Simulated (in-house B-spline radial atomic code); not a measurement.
Atomic self-consistent-field run: Lr V (Lr4+). Computed with an all-electron radial atomic-structure program (B-spline basis): scalar-relativistic (X2C) CAM-B3LYP, spin-polarised, spherical fractional occupations, exact exchange averaged over the configuration, Fermi nucleus of rms radius 5.94651 fm.

Command:
```bash
python run_scf.py task.json out
```
Settings (nuclear radius in fm, mass in u):
```
Z                103
configuration    [Rn] 5f13
hamiltonian      x2c
method           camb3lyp
spin_polarised   True
nucleus          fermi
rms_radius       5.94651
atomic_mass      266.11987
speed_of_light   137.035999084
exact_exchange   averaged over the configuration
```

Output (hartree, bohr):
```
 radial grid: 72 intervals, B-splines of order 8, outer radius 40.8511 bohr

 iter        energy (Eh)    residual
    1      -37539.997816    2.30e+00
    2      -37546.851973    5.29e-01
    3      -37553.214611    1.22e-01
    4      -37553.398443    4.11e-02
    5      -37553.418381    1.81e-02
    6      -37553.421287    1.27e-03
    7      -37553.421300    6.34e-04
    8      -37553.421311    1.52e-04
    9      -37553.421312    8.18e-06
   10      -37553.421312    9.75e-07

 total energy                    -37553.42131
 kinetic                           49498.0826
 electron-nucleus                -100116.9603
 Hartree                           13670.8362
 exact exchange                     -120.7872
 exchange-correlation               -484.5926

 orbital      occ     eigenvalue          <r>       <r^2>       <1/r>       r_max
 1s up      1.000     -5629.4795    0.0104117 0.000160923     184.167    0.005358
 1s down    1.000     -5629.4795    0.0104117 0.000160923     184.167    0.005358
 2s up      1.000     -1103.5091    0.0467319  0.00266768     45.0346     0.03989
 2s down    1.000     -1103.5088    0.0467319  0.00266768     45.0346     0.03989
 2p up      3.000      -885.4487    0.0452762  0.00253829     29.0206     0.03457
 2p down    3.000      -885.4484    0.0452761  0.00253829     29.0206     0.03457
 3s up      1.000      -290.3040     0.123263   0.0175724     15.4763      0.1149
 3s down    1.000      -290.2964     0.123262   0.0175721     15.4766      0.1149
 3p up      3.000      -230.9340     0.129551   0.0196163     11.3253      0.1197
 3p down    3.000      -230.9257     0.129549   0.0196159     11.3255      0.1197
 3d up      5.000      -183.6778     0.120031   0.0168396     9.97811     0.09902
 3d down    5.000      -183.6702     0.120029    0.016839      9.9783     0.09902
 4s up      1.000       -80.2379     0.265603   0.0798396     6.44468       0.255
 4s down    1.000       -80.2332     0.265607   0.0798414     6.44437       0.255
 4p up      3.000       -60.7762     0.289525    0.095376     5.03867      0.2764
 4p down    3.000       -60.7722     0.289523   0.0953729     5.03857      0.2764
 4d up      5.000       -42.9525     0.301109    0.104299     4.42497      0.2806
 4d down    5.000       -42.9479     0.301097    0.104287     4.42499      0.2806
 5s up      1.000       -20.2309     0.536695    0.322301     2.87267      0.5159
 5s down    1.000       -20.2082     0.536492    0.322063     2.87433      0.5158
 5p up      3.000       -13.8719     0.607252    0.414187     2.30438      0.5765
 5p down    3.000       -13.8429     0.607009    0.413871     2.30566      0.5763
 4f up      7.000       -25.9608     0.289888   0.0973443     4.05784      0.2387
 4f down    7.000       -25.9523      0.28993   0.0973744     4.05733      0.2387
 5d up      5.000        -7.6917     0.702231    0.560014     1.90855       0.644
 5d down    5.000        -7.6551     0.702015     0.55972     1.90941      0.6438
 6s up      1.000        -4.3313      1.16423     1.51331     1.18873       1.071
 6s down    1.000        -4.3094      1.16601     1.51802     1.18621       1.071
 6p up      3.000        -2.7502      1.43478     2.30673    0.908658       1.286
 6p down    3.000        -2.7353      1.43837     2.31835    0.905739       1.288
 5f up      7.000        -2.1788     0.949799     1.07584     1.38485      0.7588
 5f down    6.000        -2.1522     0.952442     1.08316     1.38256      0.7589
```

Time taken, with all properties: 4.5 s on 1 thread of AMD EPYC 7R43 64-Core Processor, on a shared host.

One-electron X2C: radii and densities carry no picture-change correction, so inner-shell <1/r> comes out high (for 1s by about 2 % at Z = 33, 5 % at 54, 10 % at 75, 30 % at 118) and <r> low.
